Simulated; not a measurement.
Reactions of C2H5BrOSi, SMILES `O=C([SiH3])CBr`.

Calculated with an electronic-structure code (gas phase, PBE0-D4/def2-TZVP geometries, no zero-point term in ΔE). CCSD(T)/CBS adds triple-zeta CCSD(T) − MP2 to the extrapolated MP2 energy (def2 sets, frozen cores). This one scheme is used for every species, atoms too. For atomizations the MP2-based limit and the directly extrapolated one differ by several kJ/mol either way, and by 10 to 25 for some Ge, Se and Sn compounds, so smaller differences from it don't rank the levels. Functionals use def2-TZVPP. No spin–orbit coupling; open shells (•) take unrestricted orbitals. Spin–orbit coupling would lower the free atoms: a little for C, O, Si; clearly for Br. For Br outer-core shells are correlated without core-valence functions, so the limit isn't a true one: a few kJ/mol of doubt a bond, and 10 to 20 or more in all where bonds break to atoms. Scalar relativity is left out up to krypton. Each species was taken in one conformer, which may not be the lowest.

| reaction | ωB97X-V (kJ/mol) | PBE-D4 (kJ/mol) |
| --- | --- | --- |
| `O=C([SiH3])CBr` + `C=[CH][ZnH]` → `C=[CH][Zn][SiH3]` + `O=CCBr` | -42 | -46 |
| `O=C([SiH3])CBr` + `BO` → `BO[SiH3]` + `O=CCBr` | -97 | -78 |
| `O=C([SiH3])CBr` + `C[CH2][AlH][AlH2]` → `C[CH2][AlH][AlH][SiH3]` + `O=CCBr` | -28 | -38 |
| `O=C([SiH3])CBr` + `NC(O)=S` → `OC(=S)N[SiH3]` + `O=CCBr` | -69 | -60 |
| `O=C([SiH3])CBr` → `C[Si]1(Br)CO1` | -207 | -204 |
| `O=C([SiH3])CBr` → `[SiH3]O/C=C\Br` | -57 | -50 |
| `O=C([SiH3])CBr` + H₂ → `CC(=O)[SiH3]` + HBr | -79 | -73 |
| `O=C([SiH3])CBr` → `C=CO[SiH2]Br` | -215 | -201 |
| `O=C([SiH3])CBr` → Br• + 2 C• + 5 H• + O• + Si• | 3561 | 3635 |
| `O=C([SiH3])CBr` → `Br[SiH]1CCO1` | -257 | -240 |

Q: Give the CCSD(T)/CBS values in the same order. (Estimate.)

A: the program gave: -43, -96, -28, -71, -211, -62, -75, -225, 3554, -258 kJ/mol.

Largest T1 diagnostic: 0.016, for `NC(O)=S`.

Wall-clock times of runs on species here (2 to 15 atoms): PBE-D4/def2-TZVPP single point (17 runs), 0.1 to 4.7 s each; PBE0-D4/def2-TZVPP single point (17 runs), 0.05 to 5.5 s each; wB97X-V/def2-TZVPP single point (17 runs), 0.15 to 15 s each; PBE0-D4/def2-TZVP relaxation (17 runs), 0.15 to 60 s each; CCSD(T)/def2-TZVPP single point (15 runs), 0.1 s to 11 min each; PBE0-D4/def2-TZVP vibrational analysis (13 runs), 0.15 s to 4.2 min each. They ran on 2 to 4 threads of various AMD EPYC, Arm Neoverse and Intel Xeon processors (where recorded). Some hosts were shared, and the program was a development build.
